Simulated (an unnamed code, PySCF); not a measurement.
Ligands exchanged one at a time, Al CH3-H. Isolated molecules, 0 K electronic values unless said otherwise. Strings in code marks are SMILES.

Quantity: redistribution energy (mixed species minus the weighted end members), in eV.

Level 1: frozen-core CCSD(T)/cc-pVTZ // B3LYP-D3(BJ)/def2-TZVP (unnamed code)
Level 2: PBE-D3(BJ)/def2-TZVP // B3LYP-D3(BJ)/def2-TZVP (PySCF)
Level 3: TPSSh-D3(BJ)/def2-TZVP // B3LYP-D3(BJ)/def2-TZVP (PySCF)
Level 4: B3LYP/LANL2DZ // B3LYP-D3(BJ)/def2-TZVP (PySCF)

| species | level 2 | level 3 | level 4 |
|---|---|---|---|
| 2 of 3 CH3 replaced by H: `[AlH2][CH3]` | -0.009 | -0.005 | -0.017 |
| 1 of 3 CH3 replaced by H: `[CH3][AlH][CH3]` | -0.007 | -0.003 | -0.015 |

### Question
What does level 1 give for each?

### Answer

- 2 of 3 CH3 replaced by H: `[AlH2][CH3]`: -0.002
- 1 of 3 CH3 replaced by H: `[CH3][AlH][CH3]`: 0.001
